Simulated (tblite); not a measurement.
Computed with GFN2-xTB (tblite): harmonic, unscaled wavenumbers at the GFN2-xTB geometry, gas phase. Against measured fundamentals such values can be off by several per cent, at times by over 20. Modes of hydrogen on boron, gallium and silicon can be 10 to 20 % off. One conformer each. Thermal functions are those of the rigid rotor and harmonic oscillator, without mixing of conformers.

Question: Order these by their zero-point energy, highest first (kcal/mol).
A. `C#C[Si]1(OC)NCCN1`
B. `CN(C)[C@H]1CC[SiH2][SiH2]1`
C. `C[N+]1(C)CC[CH2][GaH2-]1`
D. `N[SiH2]n1c(ccc1)OC`
E. `C=C(C)[C@@H]1BCCC1`
F. `[C@H]1([GaH2-][NH3+])[C@@H](C1)CC`

Answer: B (116.9), E (113.9), C (110.4), F (108.6), A (93.1), D (90.3).

| SMILES | atoms | mass (u) | symmetry number | modes under 300 cm⁻¹ | ZPE (kcal/mol) | S translation (cal/(mol K)) | S rotation | S vibration | S | Cp |
| --- | --- | --- | --- | --- | --- | --- | --- | --- | --- | --- |
| CN(C)[C@H]1CC[SiH2][SiH2]1 | 23 | 145.07 | 1 | 8 | 116.9 | 38.9 | 28.4 | 18.8 | 86.0 | 32.7 |
| C=C(C)[C@@H]1BCCC1 | 21 | 108.11 | 1 | 6 | 113.9 | 38.0 | 27.1 | 15.9 | 81.0 | 25.3 |
| C[N+]1(C)CC[CH2][GaH2-]1 | 21 | 157.04 | 1 | 7 | 110.4 | 39.1 | 27.4 | 15.1 | 81.6 | 28.3 |
| CC[C@@H]1C[C@H]1[GaH2-][NH3+] | 21 | 157.04 | 1 | 10 | 108.6 | 39.1 | 28.2 | 24.0 | 91.3 | 32.8 |
| C#C[Si]1(OC)NCCN1 | 19 | 142.06 | 1 | 10 | 93.1 | 38.8 | 28.2 | 23.2 | 90.3 | 32.1 |
| COc1cccn1[SiH2]N | 19 | 142.06 | 1 | 8 | 90.3 | 38.8 | 28.3 | 20.5 | 87.6 | 30.4 |

Entropies and Cp are for 200 K and 1 bar.

Time and hardware: 5 of the runs behind this (GFN2-xTB harmonic vibrations; inputs of 19 to 23 atoms) took 0.99 to 2.9 s of wall time each (median 2.3 s), on one thread of various AMD EPYC, Arm Neoverse and Intel Xeon processors. The hosts were shared with other jobs.
